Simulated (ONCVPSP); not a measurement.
Logarithmic derivatives: La (Z = 57), ONCV

- Element: lanthanum (La)
- Generator: ONCVPSP 4.0.1
- Type: optimised norm-conserving Vanderbilt (ONCV)
- Functional: PBEsol
- Relativity: scalar-relativistic
- Frozen core: [Kr] 4d10
- Valence charge: 11
- Reference configuration: 5s2 5p6 5d1 6s2
- Partial waves: 5s+6s: rc 2.40 bohr, ncon 3, nbas 6, qcut 4.6 1/bohr, 2 projectors; 5p: rc 1.75 bohr, ncon 3, nbas 7, qcut 3.9 1/bohr, 1 projector; 5d: rc 4.00 bohr, ncon 5, nbas 10, qcut 3.2 1/bohr, 2 projectors, debl 3.5 Ha; f scattering state at 0.04 Ha: rc 3.65 bohr, ncon 4, nbas 7, qcut 2.7 1/bohr, 2 projectors, debl 0.8 Ha
- Local potential: polynomial inside 1.60 bohr (lpopt 5, dvloc0 6 Ha)
- Core correction: polynomial model core, fcfact 0.7

In the f channel the program set the typed energies aside and used -0.161, 0.639 Ha.

The phase is arctan(r·R′/R) of the radial function R(r), unwrapped; energies in Ha, scanned from -3 to 5 Ha. A pole is an energy at which the radial function vanishes at the test radius. The pseudo phase is shifted by a multiple of π to meet the all-electron one at the reference energy, and phase errors are pseudo minus all-electron; the curves can meet again beyond the range given. Levels narrower than the energy grid can be missing from the lists of poles.

**Question.** For each channel, where are the poles, and over which energies does the pseudopotential scatter like the atom?

**Answer.**

| channel | radius (bohr) | reference energy (Ha) | poles, all-electron | poles, pseudo | unbroken range about the reference energy with phases within 0.05 rad | phase error 1 Ha above the reference energy (rad) |
| --- | --- | --- | --- | --- | --- | --- |
| s | 2.43 | -0.14 | -1.18, 3.38 | -1.18, 3.20 | below 3.8 | -0.000 |
| p | 1.78 | -0.82 | 1.42 | 1.11 | below 1.5 | -0.009 |
| d | 4.07 | -0.11 | 0.00, 1.33, 3.47 | 0.03, 3.46, 3.80 | -0.2 to 0.0 | +2.411 |
| f | 3.70 | -0.16 | -0.15, 1.04, 2.86 | -0.15, 1.03, 4.20 | below 1.5 | -0.001 |

Note: no bound ghost flagged; GHOST(+) flagged for d at 97.6 eV.

Phases in the d channel:

| E (Ha) | all-electron | pseudo |
| --- | --- | --- |
| -2.98 | 1.457 | 1.459 |
| -2.76 | 1.452 | 1.454 |
| -2.54 | 1.446 | 1.449 |
| -2.32 | 1.440 | 1.443 |
| -2.10 | 1.432 | 1.436 |
| -1.88 | 1.422 | 1.427 |
| -1.66 | 1.411 | 1.417 |
| -1.44 | 1.396 | 1.405 |
| -1.22 | 1.377 | 1.389 |
| -1.00 | 1.349 | 1.366 |
| -0.78 | 1.306 | 1.332 |
| -0.56 | 1.225 | 1.268 |
| -0.34 | 0.963 | 1.062 |
| -0.12 | -1.146 | -1.145 |
| 0.10 | -1.726 | -1.632 |
| 0.32 | -2.145 | -1.750 |
| 0.54 | -3.795 | -1.850 |
| 0.76 | -4.438 | -1.995 |
| 0.98 | -4.597 | -2.297 |
| 1.20 | -4.677 | -3.087 |
| 1.42 | -4.736 | -3.960 |
| 1.64 | -4.798 | -4.302 |
| 1.86 | -4.894 | -4.448 |
| 2.08 | -5.188 | -4.528 |
| 2.30 | -7.040 | -4.578 |
| 2.52 | -7.608 | -4.613 |
| 2.74 | -7.727 | -4.640 |
| 2.96 | -7.783 | -4.662 |
| 3.18 | -7.818 | -4.682 |
| 3.40 | -7.846 | -4.704 |
| 3.62 | -7.871 | -7.509 |
| 3.84 | -7.898 | -7.859 |
| 4.06 | -7.933 | -7.886 |
| 4.28 | -7.989 | -7.921 |
| 4.50 | -8.122 | -7.996 |
| 4.72 | -8.973 | -8.547 |
| 4.94 | -10.626 | -10.763 |

Cost: the ONCVPSP run behind this took 5.9 s of wall time on one thread (processor not recorded).
